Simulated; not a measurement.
Ideal-gas functions of C3H4OSi (`O=C=C=C[SiH3]`) at 400 K and 1 bar, from a frequency run at PBE0-D4/def2-TZVP.

Molar mass 84.15 g/mol, point group Cs (symmetry number 1), electronic degeneracy 1, moments of inertia 38.276, 286.817, 319.241 u Å². Harmonic wavenumbers (cm⁻¹, unscaled): 74, 80, 243, 318, 480, 504, 575, 676, 749, 830, 909, 935, 938, 976, 1275, 1769, 2219, 2224, 2251, 2262, 3084.

Use S(trans) = R[1.5 ln M + 2.5 ln T − 1.1517]; rotational temperatures θ = 24.2544 K / I; S(rot) = R[ln(√π/σ · √(T³/θAθBθC)) + 1.5]; for each mode x = 1.438777 ν̃/T, S = R[x/(eˣ − 1) − ln(1 − e⁻ˣ)] and H = RT x/(eˣ − 1); 1 cm⁻¹ = 0.0119627 kJ/mol; R = 8.31446 J/(mol·K).

**Question.** By hand: the entropy, in J/(mol·K).

**Answer.** Translation 170.2. Rotation: θ = 0.6337, 0.0846, 0.076 K, giving 114.8. Vibration, mode by mode: 19.34, 18.70, 9.69, 7.64, 4.74, 4.42, 3.61, 2.71, 2.21, 1.75, 1.40, 1.30, 1.28, 1.15, 0.48, 0.11, 0.03, 0.03, 0.02, 0.02, 0.00, in all 80.6. Electronic 0.0. Sum 365.6 J/(mol·K).

**Question.** By hand: H − E and G − E in kJ/mol, counted from the electronic energy.

**Answer.** Zero-point energy ½ × 23371 × 0.0119627 = 139.8; thermal vibration 16.8; translation, rotation and pV give 4 RT = 13.3. H − E = 169.9 kJ/mol, and G − E = 169.9 − 400 × 365.6/1000 = 23.7 kJ/mol.

Vibration gives 22 % of the entropy, 38.0 J/(mol·K) of it from the modes under 150 cm⁻¹: soft modes count most, and the harmonic formula is weakest for them.

Wall times of runs on this molecule (9 atoms): PBE0-D4/def2-TZVP relaxation, 37 s; PBE0-D4/def2-TZVP vibrational analysis, 2.6 min. They ran on 2 threads of Arm Neoverse V2. The hosts were shared, and the program was a development build.
